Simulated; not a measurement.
Consider the atomization: `[CH3][Zn][PH2]` → C• + 5 H• + P• + Zn (atom).

Gas-phase electronic energies from the program, PBE0-D4/def2-TZVP geometries. CBS: MP2 limit from def2 TZ/QZ plus the TZ coupled-cluster correction, frozen cores. This one scheme is used for every species, atoms too. DFT in def2-TZVPP. Open shells (•) are unrestricted, without spin–orbit coupling. Spin–orbit coupling would lower the free atoms: a little for C. Scalar relativity is left out up to krypton. One conformer a species, not always the lowest.

| level | ΔE (kJ/mol) |
| --- | --- |
| BHLYP-D4 | 2250.1 |
| PBE0 | 2287.6 |
| r2SCAN0 | 2287.1 |
| CCSD/def2-TZVPP | 2203.3 |

(1) What does CCSD(T)/CBS give? (Best estimate.)

Largest T1 diagnostic among the species: 0.017.

Results:

(1) The calculation gave: +2293.8 kJ/mol. The listed levels differ from it by -43.7, -6.2, -6.7, -90.5 kJ/mol.

From BLYP to BHLYP (50 % exact exchange), in def2-TZVPP and without D4, ΔE moves by −13.7 kJ/mol: exact exchange takes away binding that semilocal exchange gives to molecules. The D4 term adds +19.8 kJ/mol with B3LYP and +10.3 kJ/mol with PBE0; it sums over pairs of atoms, weighted by their polarisabilities, and B3LYP, whose exchange is more repulsive, gets the larger term.

B3LYP here is the variant with VWN-RPA as its local correlation; programs differ in this.

For atomizations the MP2-based limit and the directly extrapolated one differ by several kJ/mol either way, and by 10 to 25 for some Ge, Se and Sn compounds, so smaller differences from it don't rank the levels.

Wall-clock times of runs on species here (8 atoms): PBE0-D4/def2-TZVPP single point, 4.5 s; BHLYP-D4/def2-TZVPP single point, 5 s; PBE0-D4/def2-TZVP relaxation, 33 s; PBE0-D4/def2-TZVP vibrational analysis, 2.2 min. They ran on 2 threads of Arm Neoverse V1. The hosts were shared, and the program was a development build.
